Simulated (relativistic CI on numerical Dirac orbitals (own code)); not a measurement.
Radial Dirac CI calculation of Rf3+.

Command:

```sh
python run_levels.py task.json out
```

Input:

```
atom Rf  Z=104  charge=3  electrons=101
nucleus A=267  rms_radius_fm=5.9532
hamiltonian dirac-coulomb  breit=on  qed=off  c_scale=1
orbitals kli  potential=per-configuration
slater_scale 1
correlation none
mixing on
grid step=0.0125 r_max=80.9
scf mixing=0.2 start=green max_iterations=150 tolerance=2e-08 node_fill=0.05
configurations
  [Rn] 5f14 7s
  [Rn] 5f14 6d
  [Rn] 5f14 7p
end
```

Output:

```
SCF 1: [Rn] 5f14 7s
 iter      energy (Ha)   residual   last orbital (Ha)
    1    -38605.698075   3.73e+00     -2.05212
    2    -38654.859402   2.38e+00     -1.66790
    3    -38687.397187   7.08e-01     -1.17596
    4    -38689.699266   5.89e-01     -1.21200
    5    -38690.910124   2.92e-01     -1.15408
    6    -38691.100566   1.64e-01     -1.14532
    7    -38691.149379   2.59e-02     -1.12598
    8    -38691.153042   1.72e-02     -1.12657
    9    -38691.159343   1.11e-03     -1.12778
   10    -38691.159335   9.58e-04     -1.12771
   11    -38691.159140   7.09e-05     -1.12754
   12    -38691.159134   4.57e-05     -1.12754
   13    -38691.159124   1.82e-07     -1.12753
   14    -38691.159124   7.36e-08     -1.12753
   15    -38691.159124   5.25e-09     -1.12753
SCF 2: [Rn] 5f14 6d
 iter      energy (Ha)   residual   last orbital (Ha)
    1    -38604.268368   3.74e+00     -2.78724
    2    -38654.344822   2.38e+00     -2.02900
    3    -38687.193904   7.24e-01     -1.13976
    4    -38689.610046   5.93e-01     -1.20458
    5    -38690.843373   3.04e-01     -1.13418
    6    -38691.072135   1.55e-01     -1.11501
    7    -38691.112893   3.12e-02     -1.08180
    8    -38691.120830   1.32e-02     -1.08409
    9    -38691.125681   1.52e-03     -1.08578
   10    -38691.125683   1.46e-03     -1.08573
   11    -38691.125416   9.95e-05     -1.08529
   12    -38691.125426   1.35e-04     -1.08530
   13    -38691.125408   5.50e-05     -1.08527
      ... 9 steps not shown
SCF 3: [Rn] 5f14 7p
 iter      energy (Ha)   residual   last orbital (Ha)
    1    -38605.768966   3.72e+00     -1.32321
    2    -38654.691881   2.38e+00     -1.10135
    3    -38687.331347   6.85e-01     -0.82902
    4    -38689.444101   5.87e-01     -0.84807
    5    -38690.661269   2.65e-01     -0.81498
    6    -38690.836181   1.25e-01     -0.80954
    7    -38690.860880   2.33e-02     -0.79937
    8    -38690.863095   1.70e-02     -0.79957
    9    -38690.868862   1.01e-03     -0.79999
   10    -38690.868822   7.41e-04     -0.79995
   11    -38690.868683   4.50e-05     -0.79988
   12    -38690.868674   7.32e-06     -0.79988
   13    -38690.868673   2.47e-07     -0.79988
   14    -38690.868673   3.53e-08     -0.79988
   15    -38690.868673   7.88e-09     -0.79988
orbital energies (Ha): 5d3/2 -7.7218  5d5/2 -7.0548  5f5/2 -1.8344  5f7/2 -1.7259  6s -3.9513  6p1/2 -2.9441  6p3/2 -2.1700  7s -1.1275
configuration averages (Ha): Dirac-Coulomb, Breit, QED
  7s                          -38691.159124   59.490825    0.000000
  6d                          -38691.125396   59.489890    0.000000
  7p                          -38690.868673   59.490706    0.000000
levels: no., configuration, term, J, E (cm-1), weight
   1 7s                     2S   1/2              0.0  1.00
   2 6d                     2D   3/2           2740.1  1.00
   3 6d                     2D   5/2          10168.9  1.00
   4 7p                     2P*  1/2          49175.7  1.00
   5 7p                     2P*  3/2          70992.7  1.00
lowest total energy -38631.668299 Ha
end: converged
```

Against the reference input this run has: SCF mixing 0.2, QED terms off. The reference run ends at -38588.866328 Ha with Breit and QED terms.

With so few configurations and no correlation, terms lie too far apart (by 10 to 50 % or more near neutrality), their order can be wrong, and levels of other configurations are missing.
